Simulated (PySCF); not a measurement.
## Field gradients at the hydrogen positions

Species: C8H15FO.
Numbering: `[CH3:1][O:2][CH2:3]/[C:4]([CH3:5])=[C:6](/[CH3:7])[CH2:8][CH2:9][F:10]` (hydrogens: H11, H12, H13 on C1; H14, H15 on C3; H16, H17, H18 on C5; H19, H20, H21 on C7; H22, H23 on C8; H24, H25 on C9)

Cartesian coordinates in Å at the GFN2-xTB level; atoms count from 1:
```
atom  x, y, z in Å
C1     2.960    1.132   -0.610
O2     1.822    0.667    0.065
C3     1.259   -0.489   -0.532
C4     0.075   -0.936    0.286
C5     0.399   -1.919    1.377
C6    -1.166   -0.487    0.085
C7    -2.310   -0.961    0.939
C8    -1.505    0.553   -0.950
C9    -1.161    1.947   -0.427
F10   -1.414    2.893   -1.396
H11    2.727    1.400   -1.650
H12    3.758    0.379   -0.614
H13    3.301    2.017   -0.076
H14    2.015   -1.290   -0.562
H15    0.974   -0.263   -1.571
H16    1.455   -1.866    1.626
H17   -0.175   -1.712    2.276
H18    0.174   -2.937    1.056
H19   -2.243   -0.535    1.940
H20   -2.298   -2.044    1.038
H21   -3.264   -0.666    0.511
H22   -2.569    0.520   -1.192
H23   -0.950    0.390   -1.875
H24   -0.101    2.018   -0.170
H25   -1.776    2.213    0.437
```

Level: PBE0/pcSseg-1 (PySCF, non-relativistic); Q(2H) = 0.00286 b; rigid geometry, the same for H and D, with no vibrational averaging.

Question: Rank these positions by the coupling χzz of a deuteron there, largest first.
A. H14 (methylene hydrogen)
B. H23 (methylene hydrogen)
C. H11 (methyl hydrogen)
D. H21 (methyl hydrogen)

Answer: D (212 kHz), B (205 kHz), C (194 kHz), A (188 kHz).

Q: What are Vzz, η and χzz (234.96 MHz × Q × Vzz) at all hydrogens?

A: 
```csv
atom,bonded to,bond length (Å),Vzz (au),η,χzz (kHz)
H11,C1,1.098,0.2881,0.08,194
H12,C1,1.098,0.2892,0.08,194
H13,C1,1.088,0.3067,0.06,206
H14,C3,1.102,0.2791,0.05,188
H15,C3,1.101,0.2817,0.05,189
H16,C5,1.086,0.3152,0.03,212
H17,C5,1.087,0.3161,0.02,212
H18,C5,1.091,0.3113,0.01,209
H19,C7,1.090,0.3118,0.01,210
H20,C7,1.088,0.3142,0.02,211
H21,C7,1.086,0.3154,0.03,212
H22,C8,1.091,0.3023,0.02,203
H23,C8,1.091,0.3048,0.01,205
H24,C9,1.093,0.2774,0.06,186
H25,C9,1.094,0.2909,0.07,195
```

Q: How does χzz go with the bond length over the 15 C–H bonds?

A: A straight-line fit has a slope of -16.8 kHz for each 0.01 Å, with a correlation coefficient of -0.89, over lengths from 1.086 to 1.102 Å. The longer bonds have the smaller couplings here.

Q: Give the 2H NMR doublet splittings at H23 for a magnetic field along the z, y and x axes of the gradient: 3χ/2, 3χ(1 + η)/4, 3χ(1 − η)/4.

A: With |χ| = 204.8 kHz and η = 0.008: 307, 155 and 152 kHz, to first order and without motion.

Isolated species at its GFN2-xTB geometry (one conformer only). GFN2-xTB frequencies show an imaginary mode (22i cm⁻¹), so this geometry is no minimum at that level. GFN2-xTB bond lengths can be off by several hundredths of an ångström, more for odd bonds, and the gradients follow them. With a basis this small, the couplings can be 20 % off.

Run time: the PBE0/pcSseg-1 NMR shielding run behind this (25 atoms in its input) needed 60 s of wall time on one thread (processor not recorded).
